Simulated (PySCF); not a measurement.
Run record: geometry optimisation, Mo(CO)6 (`[O+]#[C-]->[Mo](<-[C-]#[O+])(<-[C-]#[O+])(<-[C-]#[O+])(<-[C-]#[O+])<-[C-]#[O+]`).

Method: PBE0-D3(BJ)/def2-SVP geometry optimisation, gas phase, def2 core potentials past Kr (PySCF 2.14.0). Start geometry: GFN2-xTB. A driver script takes a list of jobs; this job's settings line and coordinates (Å) are shown.

Input:
```
{"job": {"xc": "PBE0", "basis": "def2-SVP", "d3": "d3bj", "grid": 1, "maxiter": 30, "shake": 0.03, "kind": "geom"}, "charge": 0, "multiplicity": 1}
Mo     0.063280    -0.076090     0.014230
C     -0.031470    -0.012410     1.975070
O     -0.093560    -0.001350     3.090010
C      0.107420     0.016970    -1.988420
O     -0.001530     0.002760    -3.144030
C      1.970300     0.017060    -0.004390
O      3.145280    -0.009110    -0.006310
C     -1.931030     0.002500    -0.026790
O     -3.117320    -0.011640     0.033640
C     -0.014090     1.972960     0.037570
O     -0.038090     3.106100     0.039770
C      0.031700    -1.976610     0.022790
O     -0.060250    -3.083240    -0.020960
```

Output:
```
step   0  E = -747.04030922  max force = 0.124521
step   1  E = -747.07668168  max force = 0.032395
step   2  E = -747.07836399  max force = 0.012116
step   3  E = -747.07972347  max force = 0.009066
step   4  E = -747.07994318  max force = 0.002411
step   5  E = -747.07998000  max force = 0.000661
step   6  E = -747.07999606  max force = 0.001533
step   7  E = -747.08000714  max force = 0.000725
step   8  E = -747.08000848  max force = 0.000237
optimisation converged
```

Energies in Eh; «max force» is the largest Cartesian gradient component in Eh/bohr.

**Question.** Give the first gradient maximum in eV/Å.

**Answer.** With 1 Eh/bohr = 51.422 eV/Å, 6.403 eV/Å.

In short: final energy -747.08001 Eh after 8 steps; dipole 0.01 D.

**Question.** Where do the atoms end?

**Answer.** 0.097 Å rms from the input after alignment:
```
atom  x, y, z in Å
Mo1    0.0035   -0.0040    0.0018
C2    -0.0179   -0.0152    2.0545
O3    -0.0327   -0.0209    3.1956
C4     0.0210    0.0091   -2.0508
O5     0.0292    0.0176   -3.1920
C6     2.0564   -0.0008    0.0206
O7     3.1977    0.0005    0.0309
C8    -2.0489   -0.0088   -0.0194
O9    -3.1901   -0.0126   -0.0330
C10    0.0004    2.0486    0.0135
O11   -0.0026    3.1898    0.0205
C12    0.0065   -2.0571   -0.0079
O13    0.0080   -3.1982   -0.0122
```

The run took 3.2 min wall, 7.6 min CPU on an Intel Xeon Platinum 8488C with 2 threads (shared host), and the process peaked at 1.0 GiB of memory.
Labels such as C1 count atoms from 1, the log's own numbers from 0.
